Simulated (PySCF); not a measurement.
## Field gradients at the hydrogen positions

Compound: C3H10Si2.
Structure used (GFN2-xTB), in Å, numbered top down from 1:
```
atom  x, y, z in Å
Si1   -2.561   -0.178    0.631
Si2   -0.635   -0.905   -0.416
C3     0.883   -0.077    0.339
C4     1.372    1.240   -0.195
C5     2.173    0.003   -0.427
H6    -2.783    1.266    0.510
H7    -2.565   -0.469    2.068
H8    -3.752   -0.827    0.078
H9    -0.425   -2.359   -0.311
H10   -0.610   -0.609   -1.858
H11    0.995   -0.203    1.411
H12    1.747    1.974    0.503
H13    0.855    1.675   -1.038
H14    3.102   -0.118    0.111
H15    2.199   -0.406   -1.426
```

Level: PBE0/pcSseg-1 (PySCF, non-relativistic); Q(2H) = 0.00286 b; rigid geometry, the same for H and D, with no vibrational averaging.

Problem. Rank these positions by the coupling χzz of a deuteron there, largest first.
A. H8 (Si–H hydrogen)
B. H11 (methine hydrogen)
C. H9 (Si–H hydrogen)
D. H13 (methylene hydrogen)

Solution. D (222 kHz), B (218 kHz), A (110 kHz), C (106 kHz).

Problem. Give the electric field gradient Vzz (the principal value of largest size), its asymmetry and the 2H coupling at each hydrogen.

Solution. 
```
atom  bonded to  bond length (Å)  Vzz (au)     η  χzz (kHz)
  H6        Si1            1.466    0.1635  0.00        110
  H7        Si1            1.466    0.1633  0.00        110
  H8        Si1            1.465    0.1641  0.00        110
  H9        Si2            1.473    0.1582  0.01        106
 H10        Si2            1.472    0.1584  0.03        106
 H11         C3            1.085    0.3237  0.07        218
 H12         C4            1.081    0.3303  0.07        222
 H13         C4            1.080    0.3299  0.07        222
 H14         C5            1.080    0.3306  0.07        222
 H15         C5            1.080    0.3304  0.07        222
```

Problem. Average by the element that carries the hydrogen.

Solution. on Si: 109 kHz over 5 positions, mean bond length 1.468 Å; on C: 221 kHz over 5 positions, mean bond length 1.081 Å.

Geometry: GFN2-xTB, one conformer, isolated molecule. GFN2-xTB bond lengths can be off by several hundredths of an ångström, more for odd bonds, and the gradients follow them. The basis is small and wasn't made for field gradients, so the couplings can be 20 % off.

The PBE0/pcSseg-1 NMR shielding run behind this (15 atoms in its input) took 14 s of wall time on one thread (processor not recorded).
